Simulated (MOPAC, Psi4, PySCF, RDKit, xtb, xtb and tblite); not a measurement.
Torsional profile of C5H14SSi, SMILES CSC[Si](C)(C)C. Scanned: dihedral C1–S2–C3–Si4; all other coordinates were relaxed at GFN2-xTB. Points at φ and −φ are mirror images.

Geometry of the scan point at 100° (Å):
```
21

C     -3.4960    -0.2507    -0.7367
S     -1.7930    -0.8509    -0.9129
C     -0.9327     0.3242     0.1990
Si    -0.5760    -0.4541     1.9162
C      0.2787     0.8696     2.9899
C     -2.2124    -0.9966     2.7332
C      0.5564    -1.9601     1.6480
H     -3.7976    -0.3033     0.3049
H     -3.5606     0.7703    -1.1041
H     -4.1218    -0.9006    -1.3399
H     -1.5435     1.2220     0.2391
H     -0.0057     0.5772    -0.3117
H      1.1985     1.2206     2.5327
H      0.5315     0.4653     3.9644
H     -0.3588     1.7336     3.1500
H     -2.7172    -1.7526     2.1388
H     -2.8962    -0.1624     2.8666
H     -2.0284    -1.4247     3.7141
H      0.6982    -2.5203     2.5671
H      1.5372    -1.6598     1.2907
H      0.1322    -2.6339     0.9094
```

Levels: GFN2-xTB (xtb and tblite); MMFF94 // GFN2-xTB (RDKit); PBE/def2-SVP // GFN2-xTB (Psi4); PBE-D3(BJ)/def2-SVP // GFN2-xTB (Psi4); UFF // GFN2-xTB (RDKit); PM6, restricted, heats of formation // GFN2-xTB (MOPAC); GFN1-xTB // GFN2-xTB (xtb); RKS-B3LYP/6-31G* = restricted B3LYP/6-31G*, spherical d, density fitting // GFN2-xTB run with PySCF; RHF/3-21G = restricted Hartree-Fock/3-21G, density fitting // GFN2-xTB (PySCF); RKS-B3LYP/3-21G = restricted B3LYP/3-21G, density fitting // GFN2-xTB (PySCF); RHF/STO-3G = restricted Hartree-Fock/STO-3G // GFN2-xTB (PySCF 2.14.0).

Least-squares fit of E(φ) = a0 + Σ (a_n cos nφ + b_n sin nφ), n = 1 to 4, to the 18 scan points, in kJ/mol above the lowest point of each profile (levels whose profile four harmonics don't fit are not listed):

```tsv
method	a0	a1	b1	a2	b2	a3	b3	a4	b4	rms of fit
GFN2-xTB	3.77	3.48	0.00	2.78	0.00	3.01	0.00	0.07	0.00	0.33
MMFF94	17.44	20.34	0.00	8.39	0.00	5.13	0.00	0.26	0.00	1.02
PBE/def2-SVP	8.49	8.23	0.00	2.60	0.00	2.62	0.00	-0.08	0.00	0.79
PBE-D3(BJ)/def2-SVP	6.59	6.42	0.00	2.87	0.00	2.83	0.00	0.00	0.00	0.84
UFF	18.97	21.99	0.00	9.95	0.00	6.77	0.00	0.71	0.00	1.36
PM6	5.32	5.11	0.00	0.83	0.00	0.80	0.00	-0.15	0.00	0.41
GFN1-xTB	4.15	5.32	0.00	2.13	0.00	0.80	0.00	0.12	0.00	0.58
RKS-B3LYP/6-31G*	9.88	8.10	0.00	1.23	0.00	2.82	0.00	-0.10	0.00	0.73
RHF/3-21G	9.91	9.40	0.00	1.67	0.00	1.71	0.00	-0.03	0.00	0.89
RKS-B3LYP/3-21G	8.20	7.94	0.00	1.99	0.00	1.85	0.00	-0.15	0.00	0.72
RHF/STO-3G	12.66	10.63	0.00	2.37	0.00	4.46	0.00	0.22	0.00	0.42
```

MMFF94 has few fitted parameters for silicon.
